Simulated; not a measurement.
All-electron atom: Ni+ in [Ar] 3d9 (the NIST ground configuration).

Method: Dirac Kohn-Sham, PBE, spin-unpolarised, spherical densities, finite nucleus; open shells fill j = l - 1/2 first; Fermi nuclear charge, rms radius 3.7757 fm; computed with a radial shooting solver on a logarithmic mesh with Libxc functionals.

Energy parts (eV):
total: -41370.670
kinetic: 42038.651
electron-nucleus: -99299.785
Hartree: 17614.453
exchange-correlation: -1723.989

Orbitals (lengths in bohr, moments of r in powers of bohr; r(max) is where P^2 peaks):
| orbital | occ. | eigenvalue (eV) | r(max) |
|---|---|---|---|
| 1s1/2 | 2 | -8213.505 | 0.03540 |
| 2s1/2 | 2 | -984.0102 | 0.2046 |
| 2p1/2 | 2 | -858.6956 | 0.1630 |
| 2p3/2 | 4 | -841.2041 | 0.1656 |
| 3s1/2 | 2 | -114.2870 | 0.6406 |
| 3p1/2 | 2 | -76.2533 | 0.6437 |
| 3p3/2 | 4 | -74.0807 | 0.6515 |
| 3d3/2 | 4 | -13.0868 | 0.6374 |
| 3d5/2 | 5 | -12.8658 | 0.6404 |

The highest occupied level is 3d5/2 at -12.866 eV. The density falls to 0.001 e/bohr^3 at r = 3.38 bohr. The electron density at the nucleus is 1.96e+04 e/bohr^3. Summed over all electrons, <r^2> = 20.43 bohr^2, which gives a Langevin (diamagnetic) susceptibility term of -16.2 x 10^-6 cm^3/mol. For comparison, the ionisation energy in NIST's Atomic Spectra Database is 18.169 eV (measured). In exact Kohn-Sham theory the highest level is minus the ionisation energy, but local and semilocal functionals leave it too shallow, through self-interaction and a potential that decays too fast; potentials with the right tail come closer.

Beside tabulated values, note that spin-unpolarised runs miss the spin-polarisation part of the exchange energy of open shells.

Timing: the run behind this took 0.1 s of wall time on one thread (processor not recorded).
